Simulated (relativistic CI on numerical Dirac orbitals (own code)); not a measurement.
# Sensitivity of the levels of Mc⁸⁰⁺ to α and to the nuclear radius

Calculated at this level of theory: Dirac-Coulomb-Breit CI, KLI orbitals optimised for each configuration, derivatives by finite differences, unscaled Slater integrals, QED left out (own radial code, finite nucleus).

Configuration list (outside the closed core [Ar] 3d10): 4s2.4p5, 4s2.4p4.4d, 4s.4p6, 4s2.4p4.4f, 4s.4p5.4d, 4s.4p5.4f. Double excitations out of closed p, d and f shells are left out; levels of such configurations are missing from the list, as are those of other unlisted configurations, and high levels can miss mixing partners.

With x = (α/α₀)² − 1 an excitation energy changes as ω = ω₀ + qx; K = 2q/ω₀ is the relative enhancement. Terms are leading LS components, so labels can repeat. The field-shift factor is F = δν/δ⟨r²⟩ for the transition from the lowest level.

Lowest level 4s2.4p5 2P°_3/2.

```csv
Level,ω₀ (cm⁻¹),q (cm⁻¹),K,F (GHz/fm²)
4s2.4p4.4d 2D_3/2,2484698,259300,0.209,710
4s2.4p4.4d 4D_5/2,2541698,267900,0.211,711
4s2.4p4.4d 4P_1/2,2547521,268000,0.21,670
4s2.4p4.4d 2F_7/2,2553433,256300,0.201,699
4s2.4p4.4d 2D_3/2,2694595,270100,0.2,721
4s2.4p4.4d 2F_7/2,4020884,1.875e+06,0.933,1270
4s2.4p4.4d 4F_9/2,4031755,1.873e+06,0.929,1260
4s2.4p4.4d 2P_1/2,4118132,1.894e+06,0.92,1140
4s2.4p4.4d 2D_5/2,4239090,1.884e+06,0.889,1310
4s2.4p4.4d 2P_3/2,4335149,1.9e+06,0.876,1280
4s2.4p4.4d 2D_5/2,4386590,1.905e+06,0.869,1250
4s2.4p4.4f 2F°_5/2,6916466,1.901e+06,0.55,1860
4s2.4p4.4f 4D°_3/2,6946809,1.903e+06,0.548,1870
4s2.4p4.4f 2G°_7/2,6970575,1.901e+06,0.545,1960
4s2.4p4.4f 4D°_1/2,6970773,1.926e+06,0.553,1810
4s2.4p4.4f 2G°_9/2,6977453,1.884e+06,0.54,2030
4s2.4p4.4f 2F°_5/2,7132721,1.907e+06,0.535,1990
4s2.4p4.4f 2G°_9/2,7433021,2.354e+06,0.633,2170
4s2.4p4.4f 4G°_11/2,7443518,2.346e+06,0.63,2230
4s2.4p4.4f 2D°_3/2,7497633,2.367e+06,0.631,2140
4s2.4p4.4f 2F°_7/2,7525638,2.359e+06,0.627,2190
4s2.4p4.4f 2D°_5/2,7563026,2.364e+06,0.625,2180
4s2.4p4.4f 2F°_7/2,7639396,2.365e+06,0.619,2210
```

At this charge energies of transitions that change n are usually good to better than 1 %, and those within a shell (Δn = 0) to a few per cent.
